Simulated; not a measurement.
`N[SiH](N)S`. Charge 0, multiplicity 1.

```xyz
10

N     0.434   -0.931   -1.177
Si    0.196    0.002    0.233
N    -0.306    1.542   -0.293
S    -1.365   -0.529    1.615
H    -0.321   -1.065   -1.831
H     1.036   -1.738   -1.140
H     1.474   -0.140    0.983
H    -0.714    2.205    0.343
H     0.139    1.982   -1.081
H    -0.574   -1.329    2.347
```

Task: What are the harmonic wavenumbers in cm⁻¹ at PBE0-D4/def2-TZVP (finite differences of forces, unscaled)? (Best estimate.)

Result: Computed: 167, 199, 242, 280, 299, 368, 399, 443, 494, 708, 745, 805, 822, 888, 901, 958, 1570, 1579, 2193, 2718, 3600, 3616, 3697, 3718.

Task: Is this a minimum?

Result: Yes, all 24 modes are real.

Task: Give the ideal-gas thermochemistry at 298.15 K and 1 bar (rigid rotor, harmonic oscillator; point group C1, symmetry number 1).

Result: Zero-point energy 187.9 kJ/mol; H(298) − E = 208.8 kJ/mol; entropy 335.4 J/(mol·K), of which translation 165.5, rotation 110.1, vibration 59.7; G(298) − E = 108.8 kJ/mol.

Task: Rotational constants (cm⁻¹)?

Result: 0.2153, 0.1041, 0.07842.

Wall-clock times of runs on this molecule (10 atoms): PBE0-D4/def2-TZVP relaxation, 55 s; PBE0-D4/def2-TZVP vibrational analysis, 3.1 min. They ran on 2 threads of Arm Neoverse V1. The hosts were shared, and the program was a development build.
